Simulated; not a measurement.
```yaml
crystal:
  periodic: [false, false, false]
  atoms:
    - {symbol: Al, position_ang: [1.303777, 1.391208, 0.759376]}
    - {symbol: C, position_ang: [3.251417, 1.007330, 0.797429]}
    - {symbol: C, position_ang: [3.693235, -0.298850, 0.119362]}
    - {symbol: C, position_ang: [0.387729, 2.983166, 1.518736]}
    - {symbol: C, position_ang: [-1.138637, 3.026465, 1.344629]}
    - {symbol: P, position_ang: [0.368768, 0.963516, -1.494605]}
    - {symbol: Al, position_ang: [-1.122538, -0.883230, -0.810045]}
    - {symbol: C, position_ang: [-0.576788, -2.586474, -1.672694]}
    - {symbol: C, position_ang: [0.926049, -2.904513, -1.648602]}
    - {symbol: C, position_ang: [-2.982773, -0.207642, -0.621309]}
    - {symbol: C, position_ang: [-3.879256, -1.089857, 0.264403]}
    - {symbol: P, position_ang: [-0.001239, -0.618393, 1.378008]}
    - {symbol: H, position_ang: [3.776124, 1.875379, 0.335956]}
    - {symbol: H, position_ang: [3.572192, 1.012456, 1.864725]}
    - {symbol: H, position_ang: [4.790901, -0.465339, 0.176796]}
    - {symbol: H, position_ang: [3.425227, -0.318177, -0.958936]}
    - {symbol: H, position_ang: [3.212527, -1.189417, 0.578617]}
    - {symbol: H, position_ang: [0.651096, 3.038753, 2.600163]}
    - {symbol: H, position_ang: [0.850793, 3.889008, 1.063888]}
    - {symbol: H, position_ang: [-1.636882, 2.152691, 1.817748]}
    - {symbol: H, position_ang: [-1.599556, 3.934245, 1.791377]}
    - {symbol: H, position_ang: [-1.435250, 3.015139, 0.273414]}
    - {symbol: H, position_ang: [-0.255686, 2.071875, -2.144343]}
    - {symbol: H, position_ang: [1.334718, 0.618631, -2.489435]}
    - {symbol: H, position_ang: [-0.947256, -2.563477, -2.723550]}
    - {symbol: H, position_ang: [-1.150300, -3.407533, -1.183904]}
    - {symbol: H, position_ang: [1.319658, -2.971684, -0.611421]}
    - {symbol: H, position_ang: [1.172411, -3.868281, -2.144978]}
    - {symbol: H, position_ang: [1.524907, -2.121385, -2.161689]}
    - {symbol: H, position_ang: [-3.418755, -0.118546, -1.643245]}
    - {symbol: H, position_ang: [-2.956150, 0.832578, -0.225268]}
    - {symbol: H, position_ang: [-3.965414, -2.124747, -0.132040]}
    - {symbol: H, position_ang: [-3.478966, -1.179270, 1.297925]}
    - {symbol: H, position_ang: [-4.914881, -0.695470, 0.356592]}
    - {symbol: H, position_ang: [0.772017, -1.732702, 1.827043]}
    - {symbol: H, position_ang: [-0.873212, -0.467433, 2.499890]}
basis:
  gaussian: {orbitals: def2-TZVP}
magnetization: {spin_polarized: true, initial_magnetization: 2}
hamiltonian: {xc: pbe0, dispersion: d4}
scf: {omitted_lower_state_checks: [starts]}
output: {orbitals: {seedname: orbitals}}
```

```sh
$ dft run in.yaml --threads 4 --pin off --events-out ev --progress --plain --max-ram 6963MiB
```

Task: Does this run fit into the memory that it is given?

Result: No. It has 540 basis functions, and the program plans for 10 GiB where 7 GiB are given.

Timing: the PBE0-D4/def2-TZVP single point behind this (36 atoms in its input) lasted 9 s of wall time on 4 threads of Intel Xeon 6975P-C. The host was shared, so the time is rough. The program was a development build.
